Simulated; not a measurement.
Values are calculated unless marked as measured or tabulated.
The rutherfordium ion Rf+ inside a hard spherical wall (all orbitals vanish at R), configuration held at [Rn] 5f14 6d1 7s2 and not refilled when levels cross. Level of theory: scalar-relativistic Kohn-Sham, r2SCAN, spin-polarised, spherical densities, finite nucleus; open shells are filled with parallel spins first (spin-orbit coupling, left out, can overturn this in heavy ions); meta-GGA in the generalised Kohn-Sham scheme; Fermi nuclear charge, rms radius 5.95 fm (estimated from 0.836 A^(1/3) + 0.57 fm) (a radial shooting solver on a logarithmic mesh with Libxc functionals). Eigenvalues in eV for spin up, with the zero of energy where the potential of the charges vanishes at infinity; a dash marks a level that is unbound or too diffuse for the functional's potential to be trusted. A positive occupied level is held by the wall or, in an anion where self-interaction has pushed it up, behind a barrier. The pressure on the wall is -dE/dV.

| R (bohr) | E (hartree) | kinetic (hartree) | e(6p) | e(5f) | e(7s) | e(6d) | e(7p, empty) | e(7d, empty) | pressure (GPa) |
|---|---|---|---|---|---|---|---|---|---|
| free | -38465.4239 | 48113.720 | -43.023 | -26.462 | -12.865 | -9.670 | -6.242 | - | 0 |
| 20 | -38465.4239 | 48113.720 | -43.023 | -26.462 | -12.865 | -9.670 | -6.242 | - | < 0.0001 |
| 12 | -38465.4239 | 48113.720 | -43.023 | -26.462 | -12.865 | -9.670 | -6.239 | -1.202 | < 0.0001 |
| 10 | -38465.4238 | 48113.721 | -43.019 | -26.457 | -12.862 | -9.666 | -6.211 | -0.527 | 0.00214 |
| 4 | -38464.9448 | 48116.405 | -38.451 | -21.419 | -5.142 | -4.231 | 9.371 | 32.923 | 103 |
| 3.5 | -38464.3959 | 48119.064 | -35.775 | -18.339 | 1.879 | -0.202 | 21.148 | 51.180 | 312 |
| 3 | -38463.0317 | 48125.475 | -30.561 | -12.486 | 16.987 | 7.939 | 44.191 | 83.588 | 1120 |
| 2.5 | -38459.1263 | 48142.871 | -18.448 | -0.069 | 52.768 | 26.498 | 93.497 | 147.17 | 4920 |
| 2 | -38445.8450 | 48196.909 | 15.481 | 29.089 | 147.65 | 75.796 | 212.76 | 289.69 | 28100 |

Cost: 9 timed runs behind this took 0.37 to 0.43 s of wall time each (median 0.41 s), on one thread (processor not recorded).
